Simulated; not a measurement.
Coupled-cluster diagnostics for Nb2O2⁺.

Geometry of the doublet (r2SCAN-D4/def2-TZVP):

```xyz
4

Nb   -0.802    0.842    0.704
Nb   -0.313   -1.255    0.418
O     1.058    0.253   -0.046
O     0.056    0.160   -1.076
```

In the def2 sets Nb takes a core potential; there is no spin–orbit coupling. Correlated methods freeze 2 core orbitals; core or outer-core shells of Nb are correlated, in sets that lack core-valence functions. The structure holds 1 bond(s) between oxygen atoms. Another isomer (doublet) lies 3.09 eV lower at PBE0-D4/def2-TZVP; other spin states weren't run for this one.

(1) Estimate the CCSD(T) correlation energy, the shares of MP2 and (T), T1 and the reference's ⟨S²⟩ for: charge 1, doublet, own geometry in def2-TZVP; and the rough time on 4 threads of Arm Neoverse V2 on a shared host.

Results:

(1) 
```csv
state,basis,correlation (eV),MP2 share (%),(T) share (%),T1,⟨S²⟩ (pure),wall time,remarks
"charge 1, doublet, own geometry",def2-TZVP,-32.032,92.9,5.7,0.072,2.91 (0.75),87 s,"large T1, spin-contaminated"
```
Customary marks for T1 are 0.02 (closed shells), 0.045 (open shells) and about 0.05 (3d metals). T1 exceeds 0.02 in 1 of 1 rows and 0.045 in 1; the higher it lies, the less the single-reference result can be trusted.
